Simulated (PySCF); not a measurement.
F2, charge +1, doublet, at a GFN2-xTB geometry (a state made from the parent by changing its charge; the spin is typed, not shown lowest); B3LYP/cc-pVDZ, IEF-PCM(water) (PySCF).

This input is right and runs as meant.

The PySCF input:
```python
from pyscf import gto, scf, dft, solvent

mol = gto.M(
    atom='''
F    -0.000000   -0.000000   -0.646773
F     0.000000    0.000000    0.646773
''',
    basis='cc-pvdz',
    charge=1,
    spin=1,
    verbose=4,
)

mf = dft.UKS(mol)
mf.xc = 'b3lyp'
mf = mf.PCM()
mf.with_solvent.method = 'IEF-PCM'
mf.with_solvent.eps = 78.3553
mf.kernel()
```

It converges to -199.07306 Eh.

Edit:
```diff
 mf.with_solvent.method = 'IEF-PCM'
-mf.with_solvent.eps = 78.3553
+mf.with_solvent.eps = 1.78
 mf.kernel()
```

Task: What happens when this is run?

Result: The optical dielectric constant of water was typed for the static one. The run ends without an error, but with the wrong result: -199.00062 Eh against -199.07306 Eh for the correct input (45.46 kcal/mol).

Edit:
```diff
 mf = mf.PCM()
-mf.with_solvent.method = 'IEF-PCM'
+mf.with_solvent.method = 'IEFPCM-SMD'
 mf.with_solvent.eps = 78.3553
```

Task: Predict the outcome of the edited job.

Result: The model's name is misspelt. The program stops before any SCF cycle: `RuntimeError: Unknown implicit solvent model: IEFPCM-SMD`.
